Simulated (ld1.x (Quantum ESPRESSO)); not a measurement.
# Transferability test, TM potential for Cs (Z = 55)

caesium, norm-conserving Troullier–Martins (Kleinman–Bylander form), made with ld1.x (Quantum ESPRESSO) 7.5 (LDA (PZ), scalar-relativistic). Core [Kr] 4d10, reference 5s2 5p6 5d0 6s0.5 6p0 (charge +0.5). Waves: 5s (bound): rc 1.85 bohr; 5p (bound): rc 2.05 bohr; 5d (bound, empty): rc 3.55 bohr. Local part: all-electron potential smoothed inside 2.15 bohr (lloc = -2). Core correction: Bessel-smoothed model core inside 1.20 bohr.

Occupied shells without a wave of their own: 6s. They enter only through the test configuration that unscreens the potential, and ld1.x also counts them in the model core charge.

Energies are relative to the spin-unpolarised reference configuration 5s2 5p6 5d0 6s0.5 6p0; without spin polarisation the order of configurations can differ from experiment. Spin-polarised rows fill each open shell by Hund’s rule, majority spin first. Not all tests gave a result: 1 of 9 tests not solved or not reliable. Left out of the table: 5s2 5p6 5d0 6s0 6p1 (solver errors, printed error -1.2 eV).

ld1.x takes every shell without a wave as core, so the model core holds the 6s electrons as well and exchange and correlation see them twice. This cancels in the reference configuration, but the file is broken for other ones, and its errors say nothing about a proper core correction.

```csv
valence configuration,charge,ΔE all-electron (eV),error AE − PS (meV)
5s2 5p6 5d0 6s1 6p0,0,-1.555,-44
5s2 5p6 5d0 6s0 6p0,+1,2.445,-44
5s2 5p6 5d1 6s0 6p0,0,0.166,-10
5s2 5p5 5d0 6s1 6p0,+1,16.436,-57
5s2 5p6 5d0.5 6s0.5 6p0,0,-0.688,-24
5s1 5p6 5d0 6s1 6p0,+1,30.329,-73
5s2 5p6 5d0 6s0.5 6p0 (spin-polarised),+0.5,-0.036,-9.0
5s2 5p6 5d0 6s1 6p0 (spin-polarised),0,-1.663,-65
```

Levels in the configuration 5s1 5p6 5d0 6s1 6p0:

```csv
level,all-electron (eV),pseudo (eV)
5s,-37.113,-37.174
5p,-23.144,-23.181
6s,-7.650,-7.539
```

These tests converged, but a pseudo level misses the all-electron one widely, so the file describes the atom poorly there or has found another state: 5s2 5p5 5d0 6s1 6p0: empty 6p by 3.5 eV.

Timing: the run behind this needed 2.8 s on one thread (processor not recorded).
